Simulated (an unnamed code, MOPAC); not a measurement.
System: CH₂I (charge 0, doublet). SMILES: [CH2]I
Structure (B3LYP-D3(BJ)/def2-TZVP (unnamed code) minimum search):
```xyz
4

C     -1.3014    -1.1848     0.0432
I      0.2107     0.1918    -0.0070
H     -1.6801    -1.4924     1.0033
H     -1.6775    -1.5644    -0.8918
```
Charge 0, spin multiplicity 2.

Wanted: vertical electron affinity to the singlet, in eV. Set-up: PM7 with its own dispersion and hydrogen-bond terms; open shells spin-unrestricted; STO-3G and 3-21G all-electron and non-relativistic; spin-orbit terms left out; each state is the SCF solution reached for its charge and spin; def2 sets with scalar-relativistic core potentials past Kr; no dispersion term unless named. First-principles rows: single points at B3LYP-D3(BJ) geometries (unnamed code). Semi-empirical rows: differences of heats of formation at the shared geometry for vertical values. Anions need diffuse functions, which STO-3G, LANL2DZ, def2-SVP, cc-pVDZ and Pople sets without + lack.

| species | coefficient | E at B3LYP/STO-3G (unnamed code), Eh | E at PBE/def2-TZVPD (unnamed code), Eh | heat of formation at PM7 (MOPAC), kcal/mol |
|---|---|---|---|---|
| charge -1, singlet | -1 | -6891.42344 | -336.90953 | 19.02 |
| charge 0, doublet | +1 | -6891.59823 | -336.89600 | 42.16 |

 1 Eh = 27.2114 eV and 1 eV = 23.0605 kcal/mol.

### Question
Work the quantity out at each level.

### Answer

- B3LYP/STO-3G: the sum of coefficient times E is -0.17479 Eh, or -4.756 eV. Result: -4.76 eV.
- PBE/def2-TZVPD: the sum of coefficient times E is 0.01353 Eh, or 0.368 eV. Result: 0.37 eV.
- PM7: the sum of coefficient times heat of formation is 23.14 kcal/mol, or 1.00 eV.
